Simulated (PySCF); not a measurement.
Gas-phase reaction: SnCl4 + 2 C4H10 (isobutane) + 2 Cl2 → Sn(CH3)4 + 4 CH2Cl2

Energies from PySCF (xtb for GFN2), thermal terms from the rigid-rotor harmonic-oscillator model, ideal gas at 1 bar. † marks an energy on the PBE0/def2-TZVP geometry and frequencies; other levels use their own. MP2 freezes the core. All species are closed-shell singlets. Sn: scalar-relativistic def2 core potential, no spin-orbit coupling. MP2 isn't extrapolated to the basis-set limit.

BLYP/def2-TZVP† gives ΔH°(298 K) = 351 kJ.

### Question
What do PBE/def2-TZVP†, GFN2-xTB, MP2/def2-SVP† give?

### Answer
PBE/def2-TZVP†: 341 kJ; GFN2-xTB: 661 kJ; MP2/def2-SVP†: 414 kJ. For scale, ΔH°(298 K) is 351 kJ at this level, 364 kJ at ωB97M-V/def2-TZVP†, and runs from 329 to 661 kJ over the 16 levels computed.
